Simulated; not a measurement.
Basis sets compared for Cu(CNMe)(SH) (C₂H₄CuNS). The state is a singlet with charge 0. Geometry PBE0-D4/def2-SVP. The program on 2 threads of AMD EPYC 9R45 on a shared host; times are rough, and most runs start from earlier orbitals.

Cartesian coordinates in Å:
```
C -0.2118 0.1271 0.2013
C 0.9032 -1.7021 -1.2216
Cu -1.0223 1.4210 1.2239
N 0.2966 -0.7002 -0.4447
S -2.0132 2.8936 2.4399
H 0.3245 -2.6342 -1.1464
H 1.9269 -1.8871 -0.8646
H 0.9419 -1.3893 -2.2752
H -1.1458 3.8712 2.0873
```

Another isomer (singlet) lies 0.59 eV lower at PBE0-D4/def2-TZVP; other spin states weren't run for this one.

Binding counts from free atoms (C triplet, Cu doublet, N quartet, S triplet, H doublet) in the same basis, without a counterpoise term.

| level | functions | energy (Eh) | HOMO (eV) | LUMO (eV) | binding per atom (eV) | wall time |
| --- | --- | --- | --- | --- | --- | --- |
| HF/STO-3G | 46 | -2144.3187 | -3.23 | 3.66 | – | 0.35 s |
| PBE-D4/def2-SVP | 111 | -2171.0724 | -4.21 | -1.76 | 4.03 | 0.65 s |
| PBE0-D4/def2-SVP | 111 | -2171.1102 | -5.22 | -0.91 | 3.88 | 0.9 s |

Question: Estimate the rows for HF/def2-TZVP, PBE-D4/def2-TZVP (with forces), PBE0-D4/def2-TZVP.

Answer: 
```json
{"level": "HF/def2-TZVP", "functions": "199", "energy (Eh)": "-2169.0548", "HOMO (eV)": "-7.92", "LUMO (eV)": "2.36", "binding per atom (eV)": "2.55", "wall time": "1.2 s"}
{"level": "PBE-D4/def2-TZVP (with forces)", "functions": "199", "energy (Eh)": "-2171.6143", "HOMO (eV)": "-4.59", "LUMO (eV)": "-2.04", "binding per atom (eV)": "3.96", "wall time": "1.5 s"}
{"level": "PBE0-D4/def2-TZVP", "functions": "199", "energy (Eh)": "-2171.6394", "HOMO (eV)": "-5.57", "LUMO (eV)": "-1.14", "binding per atom (eV)": "3.82", "wall time": "1.8 s"}
```
